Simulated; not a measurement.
Reactions of CH$_{7}$NSSi, SMILES `NC([SiH3])S`.

Program: an electronic-structure code. Geometries: PBE0-D4/def2-TZVP. ΔE: electronic, gas phase. CCSD(T)/CBS adds triple-zeta CCSD(T) − MP2 to the extrapolated MP2 energy (def2 sets, frozen cores). This one scheme is used for every species. DFT in def2-TZVPP. B3LYP here is the variant with VWN-RPA as its local correlation; programs differ in this. def2 core potentials past Kr. For Ge, Hf, Se outer-core shells are correlated without core-valence functions, which leaves a few kJ/mol of doubt a bond. Scalar relativity is left out up to krypton. One conformer a species, not always the lowest.

```tsv
reaction	B3LYP-D4 (eV)	PBE-D4 (eV)	r2SCAN-D4 (eV)	B2PLYP (eV)
`NC([SiH3])S` + H₂ → `[SiH3]CS` + NH₃	-0.99	-0.93	-0.99	-1.06
`NC([SiH3])S` + CH₃SH → `CSC([SiH3])S` + NH₃	-0.34	-0.37	-0.35	-0.31
`NC([SiH3])S` + `[OH][Hf]([Cl])([Cl])[Cl]` → `[SiH3][O][Hf]([Cl])([Cl])[Cl]` + `NCS`	-1.21	-1.04	-1.17	-1.27
`NC([SiH3])S` → `NCS[SiH3]`	-0.61	-0.62	-0.64	-0.63
`NC([SiH3])S` + `O[SiH2][SeH]` → `O[SiH2][Se][SiH3]` + `NCS`	-0.71	-0.72	-0.74	-0.73
`NC([SiH3])S` + `C[NH][GeH3]` → `C[NH][GeH2][SiH3]` + `NCS`	-0.22	-0.28	-0.23	-0.21
`NC([SiH3])S` + `N[SiH2][SeH]` → `[SiH3]N[SiH2][SeH]` + `NCS`	-0.61	-0.50	-0.57	-0.62
`NC([SiH3])S` + `C=N[SiH2]Cl` → `C=N[SiH]([SiH3])Cl` + `NCS`	-0.08	-0.17	-0.10	-0.05
`NC([SiH3])S` + `O[SiH3]` → `NC(S)O[SiH3]` + SiH₄	0.34	0.36	0.35	0.38
`NC([SiH3])S` + `BN` → `NBC(N)S` + SiH₄	-0.08	-0.10	-0.10	-0.07
```

Question: Give the CCSD(T)/CBS values in the same order. (Estimate.)

Answer: Computed: -1.02, -0.40, -1.20, -0.61, -0.74, -0.19, -0.61, -0.04, 0.44, -0.05 eV.

Largest T1 diagnostic: 0.014, for `[OH][Hf]([Cl])([Cl])[Cl]`.

Wall-clock times of runs on species here (2 to 13 atoms): PBE-D4/def2-TZVPP single point (23 runs), 0.1 to 5.5 s each on 2 to 4 threads, plus one NVIDIA H100 GPU for one of the runs; PBE0-D4/def2-TZVP vibrational analysis (16 runs), 0.15 s to 2.8 min each on 2 to 4 threads, plus one NVIDIA H100 GPU for one of the runs. They ran on various AMD EPYC, Arm Neoverse and Intel Xeon processors (where recorded). Some hosts and some GPUs were shared, so the times are rough. The program was a development build.
